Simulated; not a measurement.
The gradient vanishes at this geometry of W(O)F4 (point group Cs).

```xyz
6

W      0.0184     0.0576    -0.0415
O      1.1865    -0.8334     1.2377
F     -1.2456     0.8104    -1.2382
F      0.0091     1.6237     0.8907
F      1.0708    -0.3583    -1.4698
F     -1.0391    -1.3001     0.6210
```
Charge 0, spin multiplicity 3.

### Question
Is this stationary point a minimum or a saddle point for PBE0/def2-TZVP with def2 ECPs, unrestricted as run? Give the evidence from the Hessian.

### Answer
First-order saddle, 65i cm⁻¹. Harmonic wavenumbers (cm⁻¹): 65i, 124, 141, 184, 242, 251 (the lowest ones). The lowest imaginary mode moves mainly O2, F3, F6. Stepping along it and relaxing lowers the energy by 8.80 kcal/mol: the bonds are kept, in a shape that is distorted trigonal bipyramidal, trans F/F (that point against this one: O–W 1.89 against 1.95 Å; F–W 1.83/1.89 against 1.82/1.84/1.90 Å; sorted bond angles differing by up to 61°, perhaps another electronic state), and the point group is then C2v (minimum). At this level the state lies 76.2 kcal/mol above the end found at multiplicity 1, which is a C3v trigonal-bipyramidal minimum with O axial, not the C4v square pyramid known for gas-phase WOF4. At this point <S²> = 2.01. Spin–orbit coupling is left out, which matters for heavy atoms.
